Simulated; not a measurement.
Computed order of ionisation of livermorium. At each step one electron was removed from each of the four highest sub-shells of the ion before, moves of one valence electron (up to charge 6) and the configuration listed by NIST were tried, and the lowest configuration was kept. Level of theory: Dirac Kohn-Sham, BLYP, spin-unpolarised, spherical densities, finite nucleus; Fermi nuclear charge, rms radius of each element as measured or else 0.836 A^(1/3) + 0.57 fm (a radial shooting solver on a logarithmic mesh with Libxc functionals). Sub-shells are occupied by j as written (lower j first in brackets).

species                  lowest configuration found  margin to the next tried (eV)  IE (eV)
Lv14+                  [Rn] 5f14 6d(3/2: 2, 5/2: 0)                         60.736   244.00
Lv15+                  [Rn] 5f14 6d(3/2: 1, 5/2: 0)                         61.674   263.78
Lv16+                                     [Rn] 5f14                         62.602   347.42
Lv17+                  [Hg] 5f14 6p(1/2: 2, 3/2: 3)                         60.608   369.82
Lv18+                  [Hg] 5f14 6p(1/2: 2, 3/2: 2)                         63.784   392.48
Lv19+                  [Hg] 5f14 6p(1/2: 2, 3/2: 1)                         67.066   415.40
Lv20+                  [Hg] 5f14 6p(1/2: 2, 3/2: 0)                         70.439   512.48
Lv21+    [Hg] 5f(5/2: 6, 7/2: 7) 6p(1/2: 2, 3/2: 0)                          6.969   546.89
Lv22+    [Hg] 5f(5/2: 6, 7/2: 6) 6p(1/2: 2, 3/2: 0)                          2.366   579.51
Lv23+    [Hg] 5f(5/2: 6, 7/2: 6) 6p(1/2: 1, 3/2: 0)                          2.384   607.33
Lv24+                       [Hg] 5f(5/2: 6, 7/2: 6)                          5.252   643.61
Lv25+                       [Hg] 5f(5/2: 6, 7/2: 5)                         10.162   680.03
Lv26+                       [Hg] 5f(5/2: 6, 7/2: 4)                         10.402   717.02
Lv27+                       [Hg] 5f(5/2: 6, 7/2: 3)                         10.645   754.55

Spin polarisation and multiplet splitting are left out, so open shells lie too high by an amount that depends on their filling.

Time and hardware: 15 timed runs behind this took 0.15 to 0.19 s of wall time each (median 0.16 s), on one thread (processor not recorded).
